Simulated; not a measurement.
Reactions of H6OSeSi2, SMILES `O[SiH2][SiH2][SeH]`.

Calculated with an electronic-structure code (gas phase, PBE0-D4/def2-TZVP geometries, no zero-point term in ΔE). CBS: MP2 limit from def2 TZ/QZ plus the TZ coupled-cluster correction, frozen cores. This one scheme is used for every species. Functionals use def2-TZVPP. Open shells (•) are unrestricted, without spin–orbit coupling. For Se outer-core shells are correlated without core-valence functions, which leaves a few kJ/mol of doubt a bond. Scalar relativity is left out up to krypton. Each species was taken in one conformer, which may not be the lowest.

| reaction | r2SCAN-D4 (eV) | ωB97M-V (eV) | MP2/CBS(def2) (eV) |
| --- | --- | --- | --- |
| `O[SiH2][SiH2][SeH]` → `[SeH]`• + `O[SiH2][SiH2]`• | 3.38 | 3.48 | 3.77 |
| `O[SiH2][SiH2][SeH]` + NH₃ → `N[SiH2][SiH2][SeH]` + H₂O | 0.45 | 0.42 | 0.39 |
| `O[SiH2][SiH2][SeH]` + `N[SiH](O)Cl` → `O[SiH2]N[SiH](O)Cl` + `[SiH3][SeH]` | -0.69 | -0.80 | -0.81 |
| `O[SiH2][SiH2][SeH]` + H₂ → `[SiH3][SiH2][SeH]` + H₂O | 0.68 | 0.65 | 0.69 |
| `O[SiH2][SiH2][SeH]` + `SB(Cl)Cl` → `ClB(Cl)[SeH]` + `O[SiH2][SiH2]S` | 0.16 | 0.17 | 0.14 |
| `O[SiH2][SiH2][SeH]` + H₂Se → `[SeH][SiH2][SeH]` + `O[SiH3]` | -0.62 | -0.67 | -0.80 |
| `O[SiH2][SiH2][SeH]` + PH₃ → `P[SiH2][SeH]` + `O[SiH3]` | -0.19 | -0.22 | -0.30 |
| `O[SiH2][SiH2][SeH]` + H₂O → `O[SiH2][SiH2]O` + H₂Se | -0.10 | -0.15 | -0.02 |
| `O[SiH2][SiH2][SeH]` + PH₃ → `O[SiH2][SiH2]P` + H₂Se | 0.43 | 0.45 | 0.49 |
| `O[SiH2][SiH2][SeH]` + `OCF` → `O[SiH2]OCF` + `[SiH3][SeH]` | -1.02 | -1.12 | -1.14 |

(1) Give the CCSD(T)/CBS values in the same order. (An estimate is asked.)

Largest T1 diagnostic: 0.014, for `O[SiH2][SiH2]`•.

Answers

(1) The program gave: 3.59, 0.40, -0.75, 0.62, 0.15, -0.68, -0.23, -0.07, 0.45, -1.08 eV.

Wall times of runs on species here (2 to 12 atoms): PBE0-D4/def2-TZVPP single point (23 runs), 0.05 to 5 s each on 2 to 4 threads, plus one NVIDIA H100 GPU for one of the runs; PBE0-D4/def2-TZVP vibrational analysis (18 runs), 0.15 s to 3 min each on 2 to 4 threads. They ran on various AMD EPYC, Arm Neoverse and Intel Xeon processors (where recorded). Some hosts and some GPUs were shared, and the program was a development build.
